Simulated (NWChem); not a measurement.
```json
[
 {"": "A", "SMILES": "[OH][Be][SeH]", "formula": "BeH2SeO", "geometry optimised at": "PBE0/def2-SVP"},
 {"": "B", "SMILES": "[F][Al]([OH])[SeH]", "formula": "AlH2SeOF", "geometry optimised at": "PBE0/def2-SVP"},
 {"": "C", "SMILES": "[Br][Mg][SeH]", "formula": "MgHSeBr", "geometry optimised at": "PBE-D3(BJ)/def2-SVP"},
 {"": "D", "SMILES": "[I][Be][Br]", "formula": "BeIBr", "geometry optimised at": "PBE-D3(BJ)/def2-SVP"}
]
```

Question: Rank by dipole moment, lowest first, as NWChem gives it at r2SCAN/def2-TZVP; def2 core potentials past Kr. Flexible species stand in one conformer each, which need not be the lowest.

Answer: D (0.27 D), C (0.85 D), B (1.55 D), A (1.96 D)
